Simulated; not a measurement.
Q: Valence configurations of the einsteinium ion Es+ (all share [Rn]). Calculated with a radial shooting solver on a logarithmic mesh with Libxc functionals: Dirac Kohn-Sham, PBE, spin-unpolarised, spherical densities, finite nucleus; open shells are shared between the two j in proportion to 2j + 1; Fermi nuclear charge, rms radius 5.85 fm (estimated from 0.836 A^(1/3) + 0.57 fm). Order these by energy: 5f9 7s2 7p1; 5f10.5 7s1.5; 5f11 7p1; 5f9 7s1 7p2; 5f10 6d1 7s1; 5f10 7s2; 5f10 7s1 7p1; 5f11 7s1; 5f11 6d1; 5f10.5 7s1 7p0.5.

A: From the lowest, in eV above it: 5f11 7s1 0.000; 5f10.5 7s1.5 1.323; 5f11 6d1 3.132; 5f10.5 7s1 7p0.5 3.598; 5f10 7s2 3.701; 5f11 7p1 4.264; 5f10 6d1 7s1 6.218; 5f10 7s1 7p1 8.622; 5f9 7s2 7p1 17.508; 5f9 7s1 7p2 23.270. NIST lists [Rn] 5f11 7s1 as the ground configuration; this level of theory agrees among the configurations tried. The energies are those of spherical spin-averaged densities, not of single terms.

Time and hardware: 10 timed runs behind this took 0.23 to 0.29 s of wall time each (median 0.25 s), on one thread (processor not recorded).
